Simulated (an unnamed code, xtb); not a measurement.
## Relative energy of two isomers of C4H2N2Se

Structure I is `N#Cc1cnc[se]1`, a singlet and structure II is `N#Cc1cc[se]n1`, a singlet. Both are isolated molecules in the gas phase, relaxed with B3LYP/def2-SVP.

Task: Estimate which is lower in electronic energy at CCSD(T)/def2-SVP + ΔMP2/def2-TZVPP, and by roughly how much.

Result: The CCSD(T)/def2-SVP + ΔMP2/def2-TZVPP calculation puts structure I lower, by 3.3 kcal/mol.

Level by level:

```tsv
level	geometry	E(II) − E(I) (kcal/mol)	departure from the last row (kcal/mol)	job, with rough time for the two
GFN2-xTB	GFN2-xTB	+1.3	−1.9	optimisation
HF/STO-3G	GFN2-xTB	+4.0	+0.7	single point, 0.97 s
r2SCAN-D4/def2-SVP	GFN2-xTB	+7.6	+4.3	single point, 4.8 s
B3LYP/def2-SVP	B3LYP/def2-SVP	+6.3	+3.0	optimisation, 53 s
HF/def2-SVP	B3LYP/def2-SVP	+7.5	+4.3	part of the CCSD(T) run
MP2/def2-SVP	B3LYP/def2-SVP	+4.9	+1.6	part of the CCSD(T) run
CCSD(T)/def2-SVP	B3LYP/def2-SVP	+5.8	+2.5	single point
CCSD(T)/def2-SVP + ΔMP2/def2-TZVPP	B3LYP/def2-SVP	+3.3		single point, 82 s
```

As drawn, II has 1 C∷C, 1 N∷Se in place of 1 C∷N, 1 C∷Se (∷ is an aromatic bond).

None of the levels shown reverses the order. The largest departure from CCSD(T)/def2-SVP + ΔMP2/def2-TZVPP is that of r2SCAN-D4/def2-SVP, 4.3 kcal/mol. The last row adds to CCSD(T) the change of the MP2 difference between the two basis sets, here −2.5 kcal/mol.

With thermal terms from frequencies at re-optimised GFN2-xTB minima (ideal gas, soft modes damped towards free rotors, one conformer each, 298.15 K, 1 atm): the zero-point term adds 0.0 kcal/mol; ΔH is +3.2 and ΔG +3.3 kcal/mol.

The correlated steps freeze 15 core orbitals; the filled d shell of Se is correlated, in a basis made for valence electrons. Run with the unnamed code, xtb 6.7.1; the last row on 2 threads of Intel(R) Xeon(R) Processor on a shared host.

Wall times with 9 atoms in the input: unnamed code (10 runs), 0.48 to 29 s each. They ran on 2 threads of Intel Xeon. The times give a sense of scale. The machines were shared with other jobs. The unnamed code was a development build.
